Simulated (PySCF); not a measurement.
Gas-phase reaction: 4 InH + 2 CH3OCH3 → 2 InH3 + CH3COOH + 2 InCH3

Computed with PySCF and rigid-rotor harmonic-oscillator thermochemistry at 1 bar. † marks an energy on the PBE0/def2-TZVP geometry and frequencies. All species are closed-shell singlets. In: scalar-relativistic def2 core potential, no spin-orbit coupling. InH, InH3, InCH3: computed as isolated molecules; such fragments, hydroxides, amides, oligomers or adducts are transient or little studied in the gas.

HF/def2-TZVP† gives ΔH°(298 K) = -112 kJ.

Q: What do BLYP/def2-TZVP†, PBE0/def2-SVP†, PBE0/def2-QZVP† give?

A: BLYP/def2-TZVP†: -107 kJ; PBE0/def2-SVP†: -143 kJ; PBE0/def2-QZVP†: -164 kJ. For scale, ΔH°(298 K) is -112 kJ at this level, -176 kJ at ωB97M-V/def2-TZVP†, and runs from -204 to -107 kJ over the 17 levels computed.
